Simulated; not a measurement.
The numbers below are computed, except where a source is named.
The seaborgium ion Sg2.3+, configuration [Hg] 5f14 6p(up 3, down 2.7) 6d3 7s1 (fractional occupations, a model configuration).

Code: a radial shooting solver on a logarithmic mesh with Libxc functionals. Model: scalar-relativistic Kohn-Sham, LDA (Slater exchange, Perdew-Wang correlation), spin-polarised, spherical densities, point nucleus; open shells are filled with parallel spins first (spin-orbit coupling, left out, can overturn this in heavy ions).

Energy parts (eV):
total: -1102420.91
kinetic: 1411126.57
electron-nucleus: -2894407.57
Hartree: 397064.20
exchange-correlation: -16204.12

Orbitals (lengths in bohr, moments of r in powers of bohr; <r^-3> diverges for s and p1/2; r(max) is where P^2 peaks):
orbital  occ.  eigenvalue (eV)  <r^-3>      <r>    r(max)
1s up       1        -166435.5       -  0.01082  0.006031
1s down     1        -166435.5       -  0.01082  0.006031
2s up       1        -33010.80       -  0.04542   0.03798
2s down     1        -33010.71       -  0.04542   0.03798
2p up       3        -25615.60   89350  0.04467   0.03434
2p down     3        -25615.51   89350  0.04467   0.03434
3s up       1        -8715.012       -   0.1181    0.1091
3s down     1        -8714.962       -   0.1181    0.1091
3p up       3        -6727.841   22960   0.1263    0.1162
3p down     3        -6727.791   22960   0.1263    0.1162
3d up       5        -5401.399    2178   0.1160   0.09577
3d down     5        -5401.330    2178   0.1160   0.09577
4s up       1        -2419.844       -   0.2525    0.2418
4s down     1        -2419.755       -   0.2525    0.2418
4p up       3        -1776.518    6494   0.2798    0.2669
4p down     3        -1776.428    6494   0.2798    0.2669
4d up       5        -1271.407   575.8   0.2888    0.2694
4d down     5        -1271.307   575.8   0.2888    0.2694
4f up       7        -780.5381   134.5   0.2763    0.2281
4f down     7        -780.4444   134.5   0.2763    0.2281
5s up       1        -604.9116       -   0.5043    0.4860
5s down     1        -604.7286       -   0.5043    0.4860
5p up       3        -394.3111    1776   0.5793    0.5515
5p down     3        -394.1313    1776   0.5792    0.5515
5d up       5        -215.6778   135.1   0.6618    0.6105
5d down     5        -215.4572   135.2   0.6614    0.6105
5f up       7         -52.4481   19.76   0.8627    0.7041
5f down     7         -51.9049   19.98   0.8562    0.7032
6s up       1        -114.3936       -    1.077    0.9949
6s down     1        -113.4222       -    1.072    0.9928
6p up       3         -63.2571   298.5    1.361     1.217
6p down   2.7         -61.5627   306.6    1.349     1.210
6d up       3         -24.7650   11.89    2.002     1.670
6d down     0         -22.3018   12.22    2.006     1.648
7s up       1         -25.9258       -    2.567     2.332
7s down     0         -23.4722       -    2.621     2.344

The highest occupied level is 6d up at -24.765 eV. The density falls to 0.001 e/bohr^3 at r = 3.97 bohr. Summed over all electrons, <r^2> = 58.59 bohr^2, which gives a Langevin (diamagnetic) susceptibility term of -46.4 x 10^-6 cm^3/mol. Spin moment in Bohr magnetons: 4.3.

Timing: the run behind this took 0.52 s on one thread (processor not recorded).
